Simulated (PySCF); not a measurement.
# Deuteron quadrupole couplings in `CC1=CCCCC1`

Species: C7H12.
Structure used (GFN2-xTB), in Å, numbered top down from 1:
```xyz
19
C7H12 angstrom
C      2.4212    0.5579   -0.2064
C      0.9441    0.3035   -0.1754
C      0.0531    1.2383   -0.4726
C     -1.4310    1.0332   -0.4415
C     -1.8065   -0.2349    0.3191
C     -0.9135   -1.3841   -0.1336
C      0.5357   -1.0843    0.2383
H      2.8624    0.3330    0.7646
H      2.9025   -0.0840   -0.9444
H      2.6348    1.5942   -0.4557
H      0.3821    2.2240   -0.7753
H     -1.9101    1.9034    0.0156
H     -1.8001    0.9694   -1.4715
H     -2.8579   -0.4760    0.1497
H     -1.6663   -0.0727    1.3900
H     -0.9962   -1.4971   -1.2167
H     -1.2308   -2.3212    0.3286
H      0.6634   -1.1793    1.3221
H      1.2033   -1.8140   -0.2274
```

Level: PBE0/pcSseg-1 (PySCF, non-relativistic); Q(2H) = 0.00286 b; rigid geometry, the same for H and D, with no vibrational averaging.

Question: Rank these positions by the coupling χzz of a deuteron there, largest first.
A. H13 (methylene hydrogen)
B. H17 (methylene hydrogen)
C. H11 (vinylic hydrogen)
D. H10 (methyl hydrogen)

Answer: C (219 kHz), D (212 kHz), B (205 kHz), A (201 kHz).

Q: What are Vzz, η and χzz (234.96 MHz × Q × Vzz) at all hydrogens?

A: 
```json
{"atom": "H8", "bonded to": "C1", "bond length (Å)": "1.090", "Vzz (au)": "0.3114", "η": "0.02", "χzz (kHz)": "209"}
{"atom": "H9", "bonded to": "C1", "bond length (Å)": "1.090", "Vzz (au)": "0.3112", "η": "0.02", "χzz (kHz)": "209"}
{"atom": "H10", "bonded to": "C1", "bond length (Å)": "1.087", "Vzz (au)": "0.3162", "η": "0.03", "χzz (kHz)": "212"}
{"atom": "H11", "bonded to": "C3", "bond length (Å)": "1.082", "Vzz (au)": "0.3262", "η": "0.07", "χzz (kHz)": "219"}
{"atom": "H12", "bonded to": "C4", "bond length (Å)": "1.093", "Vzz (au)": "0.3030", "η": "0.02", "χzz (kHz)": "204"}
{"atom": "H13", "bonded to": "C4", "bond length (Å)": "1.096", "Vzz (au)": "0.2989", "η": "0.02", "χzz (kHz)": "201"}
{"atom": "H14", "bonded to": "C5", "bond length (Å)": "1.092", "Vzz (au)": "0.3060", "η": "0.01", "χzz (kHz)": "206"}
{"atom": "H15", "bonded to": "C5", "bond length (Å)": "1.092", "Vzz (au)": "0.3040", "η": "0.02", "χzz (kHz)": "204"}
{"atom": "H16", "bonded to": "C6", "bond length (Å)": "1.092", "Vzz (au)": "0.3038", "η": "0.02", "χzz (kHz)": "204"}
{"atom": "H17", "bonded to": "C6", "bond length (Å)": "1.092", "Vzz (au)": "0.3056", "η": "0.01", "χzz (kHz)": "205"}
{"atom": "H18", "bonded to": "C7", "bond length (Å)": "1.095", "Vzz (au)": "0.2998", "η": "0.02", "χzz (kHz)": "201"}
{"atom": "H19", "bonded to": "C7", "bond length (Å)": "1.093", "Vzz (au)": "0.3029", "η": "0.03", "χzz (kHz)": "204"}
```

Q: How does χzz go with the bond length over the 12 C–H bonds?

A: A straight-line fit has a slope of -13.9 kHz for each 0.01 Å, with a correlation coefficient of -0.99, over lengths from 1.082 to 1.096 Å. The longer bonds have the smaller couplings here.

The structure is a single GFN2-xTB conformer in the gas phase; no vibrational or solvent corrections. GFN2-xTB bond lengths can be off by several hundredths of an ångström, more for odd bonds, and the gradients follow them. With a basis this small, the couplings can be 20 % off.

These values come from a run that also computed NMR shieldings. The run took 37 s of wall time on an Intel Xeon Platinum 8488C with one thread, on a shared host, and the process peaked at 0.82 GiB of memory.
